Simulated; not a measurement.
Someone meant to run WB97X/def2-SVP on Os (SMILES [Os]), quintet (core potentials on Os).

The program was given this input:
Input:
```yaml
crystal:
  periodic: [true, true, true]
  atoms:
    - {symbol: Os, position_ang: [0.00000000, 0.00000000, 0.00000000]}
basis:
  gaussian:
    orbitals: def2-SVP
hamiltonian:
  xc: {name: wB97X}
magnetization: {spin_polarized: true, initial_magnetization: 4}
```

Output, abridged:

```
Error: YAML parse error: error: line 2 column 3: crystal: missing field `lattice` (a structure is typed as `lattice` and `atoms`, a molecule's as `atoms` in Å alone, or read from a run's directory, `checkpoint`)
 --> <input>:2:3
  |
1 | crystal:
2 |   periodic: [true, true, true]
  |   ^ crystal: missing field `lattice` (a structure is typed as `lattice` and `atoms`, a molecule's as `atoms` in Å alone, or read from a run's directory, `checkpoint`)
3 |   atoms:
4 |     - {symbol: Os, position_ang: [0.00000000, 0.00000000, 0.0000000…
  |
```

**Question.** Find the mistake and give the fix.

**Answer.** periodic was left true beside a Gaussian basis. The program stops before any SCF cycle: `Error: YAML parse error: error: line 2 column 3: crystal: missing field 'lattice' (a structure is typed as 'lattice' and 'atoms', a molecule's as 'atoms' in Å alone, or read from a run's directory, 'checkpoint')`. Mend: periodic: [false, false, false].
```diff
 crystal:
-  periodic: [true, true, true]
+  periodic: [false, false, false]
   atoms:
```
The mended run converges to -90.56472 Eh.
